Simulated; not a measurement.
Cd XXX, configuration [Ar] 3d1. All-electron calculation, Dirac Kohn-Sham, PW91, spin-unpolarised, spherical densities, finite nucleus; open shells fill j = l - 1/2 first; Fermi nuclear charge, rms radius 4.6087 fm. Program: a radial shooting solver on a logarithmic mesh with Libxc functionals.

Unscreened Slater integrals over Kohn-Sham orbitals (hartree). Large and small components are both included. Empty in this configuration: 3d5/2.

integral,value
"F0(3d3/2,3d3/2)",3.1800
"F2(3d3/2,3d3/2)",1.6332
"F0(3d3/2,3p3/2)",2.9326
"F2(3d3/2,3p3/2)",1.4057
"G1(3d3/2,3p3/2)",1.4925
"G3(3d3/2,3p3/2)",0.99770
"F0(3d3/2,3p1/2)",2.9774
"G1(3d3/2,3p1/2)",1.5681
"F0(3d3/2,3s1/2)",2.9016
"G2(3d3/2,3s1/2)",1.1394
"F0(3d3/2,3d5/2)",3.1659
"F2(3d3/2,3d5/2)",1.6285
"G2(3d3/2,3d5/2)",1.6172
"G4(3d3/2,3d5/2)",1.0446
"F0(3p3/2,3p3/2)",2.7864
"F2(3p3/2,3p3/2)",1.4021
"F0(3p3/2,3p1/2)",2.8223
"G2(3p3/2,3p1/2)",1.4104
"F0(3p3/2,3s1/2)",2.7583
"G1(3p3/2,3s1/2)",1.7949
"F0(3p3/2,3d5/2)",2.9220
"F2(3p3/2,3d5/2)",1.4073
"G1(3p3/2,3d5/2)",1.5026
"G3(3p3/2,3d5/2)",1.0045
"F0(3p1/2,3p1/2)",2.8602
"F0(3p1/2,3s1/2)",2.7922
"G1(3p1/2,3s1/2)",1.7905
"F0(3p1/2,3d5/2)",2.9663
"G3(3p1/2,3d5/2)",1.0402
"F0(3s1/2,3s1/2)",2.7370
"F0(3s1/2,3d5/2)",2.8916
"G2(3s1/2,3d5/2)",1.1464
"F0(3d5/2,3d5/2)",3.1521
"F2(3d5/2,3d5/2)",1.6241
"F4(3d5/2,3d5/2)",1.0492

The calculation behind this needed 0.11 s of wall time on one thread (processor not recorded).
